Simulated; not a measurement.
Reaction (cleavage of the Si–Ga bond): `C[SiH](N)[GaH2]` + NH₃ → `C[SiH](N)N` + `[GaH3]`

Program: an electronic-structure code. Geometries: PBE0-D4/def2-TZVP. ΔE: electronic, gas phase. CCSD(T)/CBS adds triple-zeta CCSD(T) − MP2 to the extrapolated MP2 energy (def2 sets, frozen cores). This one scheme is used for every species. DFT in def2-TZVPP. B3LYP here is the variant with VWN-RPA as its local correlation; programs differ in this. HSE06 is defined as in plane-wave codes. For Ga outer-core shells are correlated without core-valence functions, which leaves a few kJ/mol of doubt a bond. Scalar relativity is left out up to krypton. Each species was taken in one conformer, which may not be the lowest.

```
             level  ΔE (kJ/mol)  difference from CCSD(T)/CBS
       LDA (SPW92)        -51.9                          2.6
          B3LYP-D4        -54.3                          0.2
          HSE06-D4        -46.2                          8.3
          BHLYP-D4        -61.4                         -6.9
               PBE        -40.8                         13.7
              PBE0        -48.0                          6.5
           r2SCANh        -57.2                         -2.7
           r2SCAN0        -58.9                         -4.4
             BHLYP        -66.6                        -12.1
         CAM-B3LYP        -66.0                        -11.5
RPA@PBE/def2-TZVPP        -53.8                          0.7
  CCSD(T)/def2-SVP        -53.7                          0.8
    MP2/def2-TZVPP        -61.2                         -6.7
CCSD(T)/def2-TZVPP        -56.0                         -1.5
     HF/def2-QZVPP        -78.3                        -23.8
SCS-MP2/def2-QZVPP        -63.4                         -8.9
       CCSD(T)/CBS        -54.5                            0
```

Largest T1 diagnostic among the species: 0.013.

Leaving LDA and LC-ωPBE aside and taking each functional with its dispersion term where it has one, the values, not all of them listed here, spread over 24.5 kJ/mol, from CAM-B3LYP-D4 to PBE-D4. LDA lies −11.1 kJ/mol from PBE without D4. In def2-TZVPP, CCSD(T) changes the Hartree–Fock value by +20.2 kJ/mol (the triples alone add +2.5 kJ/mol) and MP2 changes it by +15.0 kJ/mol. From PBE to PBE0 (25 % exact exchange), in def2-TZVPP and without D4, ΔE moves by −7.2 kJ/mol.

CCSD(T)/CBS has its own doubt, a few kJ/mol and more with outer-core shells, so smaller differences from it don't rank the levels.

Wall-clock times of runs on species here (4 to 12 atoms): HSE06-D4/def2-TZVPP single point, 1 s on 2 threads; PBE-D4/def2-TZVPP single point (4 runs), 0.8 to 3.1 s each on 2 to 4 threads; CCSD(T)/def2-SVP single point (4 runs), 0.51 to 8.5 s each on 2 to 4 threads; B3LYP-D4/def2-TZVPP single point (4 runs), 0.83 to 6.5 s each on 2 to 4 threads; MP2/def2-QZVPP single point (2 runs), 18 to 30 s each on 4 threads; PBE0-D4/def2-TZVP vibrational analysis (4 runs), 7.5 s to 2.8 min each on 2 to 4 threads. They ran on various AMD EPYC and Arm Neoverse processors (where recorded). Some hosts were shared with other jobs. The program was a development build.
